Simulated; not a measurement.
Md3+, 98 electrons, occupied as [Rn] 5f12. Method: Dirac Kohn-Sham, PW91, spin-unpolarised, spherical densities, point nucleus; open shells fill j = l - 1/2 first; computed with a radial shooting solver on a logarithmic mesh with Libxc functionals.

Unscreened Slater integrals over Kohn-Sham orbitals (eV). Large and small components are both included. Empty in this configuration: 7s1/2.

| integral | value |
|---|---|
| F0(5f7/2,5f7/2) | 23.563 |
| F2(5f7/2,5f7/2) | 11.645 |
| F4(5f7/2,5f7/2) | 7.5961 |
| F6(5f7/2,5f7/2) | 5.5763 |
| F0(5f7/2,5f5/2) | 23.913 |
| F2(5f7/2,5f5/2) | 11.828 |
| F4(5f7/2,5f5/2) | 7.7208 |
| G2(5f7/2,5f5/2) | 11.807 |
| G4(5f7/2,5f5/2) | 7.7095 |
| G6(5f7/2,5f5/2) | 5.6624 |
| F0(5f7/2,6p3/2) | 17.643 |
| F2(5f7/2,6p3/2) | 7.4037 |
| G2(5f7/2,6p3/2) | 4.4762 |
| G4(5f7/2,6p3/2) | 3.3474 |
| F0(5f7/2,6p1/2) | 19.999 |
| G4(5f7/2,6p1/2) | 4.8563 |
| F0(5f7/2,7s1/2) | 10.584 |
| G3(5f7/2,7s1/2) | 0.66346 |
| F0(5f5/2,5f5/2) | 24.278 |
| F2(5f5/2,5f5/2) | 12.030 |
| F4(5f5/2,5f5/2) | 7.8612 |
| F0(5f5/2,6p3/2) | 17.772 |
| F2(5f5/2,6p3/2) | 7.3105 |
| G2(5f5/2,6p3/2) | 4.2430 |
| G4(5f5/2,6p3/2) | 3.2001 |
| F0(5f5/2,6p1/2) | 20.191 |
| G2(5f5/2,6p1/2) | 6.4731 |
| F0(5f5/2,7s1/2) | 10.616 |
| G3(5f5/2,7s1/2) | 0.62739 |
| F0(6p3/2,6p3/2) | 15.314 |
| F2(6p3/2,6p3/2) | 8.3902 |
| F0(6p3/2,6p1/2) | 16.508 |
| G2(6p3/2,6p1/2) | 8.2080 |
| F0(6p3/2,7s1/2) | 10.055 |
| G1(6p3/2,7s1/2) | 1.4909 |
| F0(6p1/2,6p1/2) | 18.192 |
| F0(6p1/2,7s1/2) | 10.304 |
| G1(6p1/2,7s1/2) | 0.78287 |
| F0(7s1/2,7s1/2) | 8.4494 |

Run time: the calculation behind this needed 0.32 s of wall time on one thread (processor not recorded).
